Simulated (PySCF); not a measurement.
Job file and geometry (Å, from PBE0-D3(BJ)/def2-SVP) of an NMR shielding run on Hydrogen selenide ([SeH2], H$_{2}$Se), PySCF 2.14.0, density-fitted response routines, GIAO PBE0/pcSseg-1 NMR shielding, non-relativistic, gas phase; density fitting, a coarse starting grid and PySCF grid level 2 are the driver's defaults:

```
$ OMP_NUM_THREADS=1 python probes_run.py task.json out

{"job": {"kind": "nmr", "xc": "PBE0", "basis": "pcSseg-1"}, "charge": 0, "multiplicity": 1}
Se     0.010713     0.683370    -0.004903
H     -1.044253    -0.339475    -0.020616
H      1.056500    -0.348965     0.000419
```

Task: What does the program print?

Result: 
```
coarse grid: 12280 points
cycle   1  E = -2402.1904312701  dE = -1.083e+00  |g| = 6.476e-01  |ddm| = 1.501e+00
cycle   2  E = -2402.1987286389  dE = -8.297e-03  |g| = 3.264e-01  |ddm| = 2.868e-01
cycle   3  E = -2402.2047751901  dE = -6.047e-03  |g| = 5.410e-02  |ddm| = 1.323e-01
cycle   4  E = -2402.2049804181  dE = -2.052e-04  |g| = 7.250e-03  |ddm| = 3.258e-02
cycle   5  E = -2402.2049906134  dE = -1.020e-05  |g| = 1.299e-03  |ddm| = 1.074e-02
cycle   6  E = -2402.2049911461  dE = -5.327e-07  |g| = 1.301e-04  |ddm| = 1.539e-03
final grid: 23824 points
cycle   7  E = -2402.2049798296  dE = -4.251e-09  |g| = 8.533e-05  |ddm| = 2.666e-04
cycle   8  E = -2402.2049798305  dE = -8.949e-10  |g| = 7.804e-05  |ddm| = 1.632e-04
cycle   9  E = -2402.2049798313  dE = -7.985e-10  |g| = 7.705e-06  |ddm| = 5.914e-05
converged SCF energy = -2402.2049798313

GIAO shielding tensors (ppm)
atom      isotropic    diamagn.    paramagn.     s11        s22        s33       span
  0 Se    2097.827    2998.656    -900.828   1767.802   1995.561   2530.119    762.316
  1 H       30.114      28.747       1.367     21.380     24.648     44.313     22.932
  2 H       30.114      28.743       1.371     21.380     24.648     44.313     22.932
```

Task: Turn these shieldings into chemical shifts. Shifts are taken against calculated references (same method and geometry level): 77Se (σref 1769.71) vs Me2Se; TMS for 1H (σref 31.27).

Result: Averaging equivalent atoms: Se 0: -328; H 1/2: 1.15 ppm. 

Relativistic effects, spin–orbit coupling among them, are left out; they matter for Se and for the light atoms bonded to it.

Size and cost of the density-fitted run: 51 basis functions, roughly 1.8 core-seconds.
